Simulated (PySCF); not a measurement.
The aim was a calculation of C2H2, charge -1, doublet, geometry from GFN2-xTB (a state made from the parent by changing its charge; the spin is typed, not shown lowest) with HF/6-31G, IEF-PCM(water) (PySCF).

Here is a job for PySCF.
```python
from pyscf import gto, scf, solvent

mol = gto.Mole()
mol.atom = '''
    C    -0.55737955    0.14731545   -0.28782573
    C     0.63407151   -0.02825328    0.11123191
    H    -1.60380249   -0.15475819    0.06967351
    H     1.14365078   -0.55961485    0.98988941
'''
mol.basis = '6-31g'
mol.charge = -1
mol.spin = 1
mol.verbose = 3
mol.build()

mf = scf.UHF(mol)
mf = mf.PCM()
mf.with_solvent.method = 'IEF-PCM'
mf.with_solvent.eps = 1.78
mf.kernel()
```

Output, abridged:

```
WARN: PCM is an experimental feature. It is still in testing.
Features and APIs may be changed in the future.

converged SCF energy = -76.7201112353859  <S^2> = 0.77143468  2S+1 = 2.021321
```

Task: Find the mistake and give the fix.

Result: The optical dielectric constant of water was typed for the static one. The run ends without an error, but with the wrong result: -76.72011 Eh against -76.78399 Eh for the correct input (40.09 kcal/mol). Mend: 78.3553.
```diff
 mf.with_solvent.method = 'IEF-PCM'
-mf.with_solvent.eps = 1.78
+mf.with_solvent.eps = 78.3553
 mf.kernel()
```
